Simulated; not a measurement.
The numbers below are computed, except where a source is named.
Question: Species: Pu LXXV. Configuration: [Ar] 3d2. Code: a radial shooting solver on a logarithmic mesh with Libxc functionals. Model: scalar-relativistic Kohn-Sham, PBE, spin-unpolarised, spherical densities, point nucleus. Some entries of the table are withheld. Estimate them.

orbital  occ.  eigenvalue (hartree)  r(max) (bohr)  <r> (bohr)
1s          2             -4726.838       0.007794         (1)
2s          2             -1070.729            (2)     0.05508
2p          6             -921.6696        0.03999     0.05156
3s          2             -413.8199         0.1284      0.1363
3p          6             -371.3626            (3)      0.1388
3d          2                   (4)         0.1049         (5)
4s          0             -215.0396         0.2609      0.2597
4p          0             -198.2582         0.2710      0.2684

Answer: 
(1) 1s <r> (bohr): 0.01320
(2) 2s r(max) (bohr): 0.04653
(3) 3p r(max) (bohr): 0.1304
(4) 3d eigenvalue (hartree): -341.5369
(5) 3d <r> (bohr): 0.1243

Cost: the calculation behind this took 0.12 s on one thread (processor not recorded).
